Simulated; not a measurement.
Starting geometry of a relaxation: [SeH3]+, start shape: trigonal planar.

```xyz
4

Se     0.0000     0.0000     0.0000
H      1.5150     0.0000     0.0000
H     -0.7575     1.3120     0.0000
H     -0.7575    -1.3120     0.0000
```
Charge +1, spin multiplicity 1.

Calculation: frozen-core CCSD(T)/def2-TZVP, restricted as run.

After 4 energy evaluations the energy has fallen by 2.98 kcal/mol and the intended bonds are there, in a shape that is trigonal planar. The end point (D3h): first-order saddle, 1132i cm⁻¹. The lowest imaginary mode moves mainly H2, H3, H4. The symmetry of the start probably held the run here.
Followed downhill from there, the structure relaxes by a further 38.0 kcal/mol and now the bonds are those of the previous point, in a shape that is pyramidal, angles summing to 279° (now against before: sorted bond angles differing by up to 27°). The end point (C3v): minimum.

Final geometry:
```xyz
4

Se     0.0000     0.0000     0.4579
H      1.2372     0.0000    -0.3501
H     -0.6186     1.0714    -0.3501
H     -0.6186    -1.0714    -0.3501
```

Bonds are judged by distance (1.2 times the sum of covalent radii, 1.32 for bridging hydrogen, 1.5 where pieces are held stiffly; atoms across a flat four-ring of two O, N, S or halogen bridges, and doubly bridged s-block atoms, are not joined).
